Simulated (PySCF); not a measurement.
Compound: C₄H₈OSi.
SMILES: `C(O[SiH2]C#C)C`

The closed-shell SCF was solved with PySCF and density fitting under several settings on one GFN2-xTB geometry (grid level 2 and gas phase unless stated).

```tsv
settings	basis functions	SCF cycles	E (Eh)	HOMO (eV)	LUMO (eV)	dipole (D)
revPBE/pcSseg-1, damping 0.3 at the start, DIIS from the seventh cycle	149	21	-521.7526	-6.63	-1.15	1.27
PBE0/def2-SVPD, grid level 4	191	14	-521.2690	-8.17	-0.42	1.24
B97-2/3-21G, IEF-PCM benzene	74	14	-519.0374	-7.42	0.05	1.63
```

Q: Estimate the row for these settings: X3LYP/pcSseg-0, start guess sap.

A: 
| settings | basis functions | SCF cycles | E (Eh) | HOMO (eV) | LUMO (eV) | dipole (D) |
| --- | --- | --- | --- | --- | --- | --- |
| X3LYP/pcSseg-0, start guess sap | 74 | 14 | -520.9328 | -7.71 | -0.20 | 1.51 |

Q: Over all rows, what range does the HOMO–LUMO gap span?

A: From 5.48 eV (revPBE/pcSseg-1, damping 0.3 at the start, DIIS from the seventh cycle) to 7.75 eV (PBE0/def2-SVPD, grid level 4). The functional of the narrowest has no exact exchange, that of the widest 25 % exact exchange.

Q: And the dipole moment?

A: From 1.24 D (PBE0/def2-SVPD, grid level 4) to 1.63 D (B97-2/3-21G, IEF-PCM benzene); the largest is 1.31 times the smallest, and the median is 1.39 D.

Whole jobs, the steps after the SCF included, on one thread of an Arm Neoverse N1 (shared host):

```tsv
settings	work after the SCF	wall time	peak memory
revPBE/pcSseg-1, damping 0.3 at the start, DIIS from the seventh cycle	spin–spin couplings from 13 perturbed nuclei, spin–dipole term for 1 of them	50 s	0.47 GiB
PBE0/def2-SVPD, grid level 4	3 singlets by full TDDFT, 5 Tamm–Dancoff triplets, polarisability, density and orbital grids written	77 s	0.77 GiB
B97-2/3-21G, IEF-PCM benzene	spin–spin couplings from 13 perturbed nuclei, spin–dipole term for 1 of them	16 s	0.53 GiB
X3LYP/pcSseg-0, start guess sap	spin–spin couplings from 13 perturbed nuclei, spin–dipole term for 1 of them	18 s	0.54 GiB
```

Cycle counts include a coarse-grid stage where the run had one. One conformer (not necessarily the lowest) at the GFN2-xTB geometry, without vibrations or thermal averaging.

Shape of the structure used: `[CH:1]#[C:2][SiH2:3][O:4][CH2:5][CH3:6]`: C2–Si3–O4–C5 56°, Si3–O4–C5–C6 -172°.
